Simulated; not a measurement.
Question: Coulomb parameter of the 5d shell of neutral tungsten in the model configuration [Xe] 4f14 5d5 6s1, as a second difference U = [E(n + 0.5) + E(n - 0.5) - 2 E(n)] / (0.5)^2 with all orbitals relaxed. "Bare": the charge of the atom changes with n. "Screened": the 6s shell takes up the change at fixed total charge, which measures U(5d,5d) + U(6s,6s) - 2 U(5d,6s). Calculated with a radial shooting solver on a logarithmic mesh with Libxc functionals: scalar-relativistic Kohn-Sham, PBE, spin-unpolarised, spherical densities, finite nucleus; Fermi nuclear charge, rms radius 5.3658 fm. Estimate both.

Answer: U(bare) = 7.211 eV, U(screened by 6s) = 0.520 eV, against the Slater integral F0(5d,5d) = 11.454 eV with frozen orbitals. The step up makes a negative ion, whose loosely bound charge lowers the bare value.

Timing: 5 timed runs behind this took 0.22 to 0.4 s of wall time each (median 0.24 s), on one thread (processor not recorded).
